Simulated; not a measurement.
Radius at which the density falls to 0.001 e/bohr^3 (bohr) across the periodic table, ions of charge +3 in their NIST ground configurations, period by period with the f blocks last; some elements are not shown. Calculated with a radial shooting solver on a logarithmic mesh with Libxc functionals: scalar-relativistic Kohn-Sham, r2SCAN, spin-polarised, spherical densities, finite nucleus; open shells are filled with parallel spins first (spin-orbit coupling, left out, can overturn this in heavy ions); meta-GGA in the generalised Kohn-Sham scheme; Fermi nuclear charge, rms radius of each element as measured or else 0.836 A^(1/3) + 0.57 fm.

B 1.22  C 2.44  N 2.41  O 2.33  F 2.23  Ne 2.15
Mg 2.02  Al 1.96  Si 3.03  P 3.08  S 3.10  Cl 3.03  Ar 2.95
K 2.88  Ca 2.80  Sc 2.72  Ti 2.76  V 2.77  Cr 2.75  Mn 2.72  Fe 2.69  Co 2.68  Ni 2.65  Cu 2.63  Zn 2.59  Ga 2.56  Ge 3.03  As 3.14  Se 3.26  Br 3.27  Kr 3.23
Rb 3.19  Sr 3.14  Zr 3.23  Nb 3.27  Mo 3.26  Tc 3.22  Ru 3.17  Rh 3.14  Pd 3.10  Ag 3.05  Cd 3.01  In 2.96  Sn 3.32  Sb 3.44  Te 3.60  I 3.64  Xe 3.62
Cs 3.59  Ba 3.55  Lu 3.03  Hf 3.26  Ta 3.36  W 3.39  Re 3.38  Os 3.35  Ir 3.33  Pt 3.30  Au 3.26  Hg 3.22  Tl 3.18  Pb 3.36  Bi 3.45  Po 3.67  At 3.74  Rn 3.75
Fr 3.75  Ra 3.72  Lr 3.19  Rf 3.81  Db 3.57  Sg 3.60  Bh 3.60  Hs 3.73
La 3.49  Ce 3.45  Pr 3.41  Nd 3.37  Pm 3.33  Sm 3.29  Eu 3.26  Gd 3.23  Tb 3.20  Dy 3.17  Ho 3.14  Er 3.11  Tm 3.08  Yb 3.06
Ac 3.68  Th 3.66  Pa 3.62  U 3.58  Np 3.54  Pu 3.50  Am 3.45  Cm 3.41  Bk 3.38  Cf 3.35  Es 3.32  Fm 3.28  Md 3.25  No 3.22

Timing: 102 timed runs behind this took 0.07 to 3.5 s of wall time each (median 0.17 s), on one thread (processor not recorded).
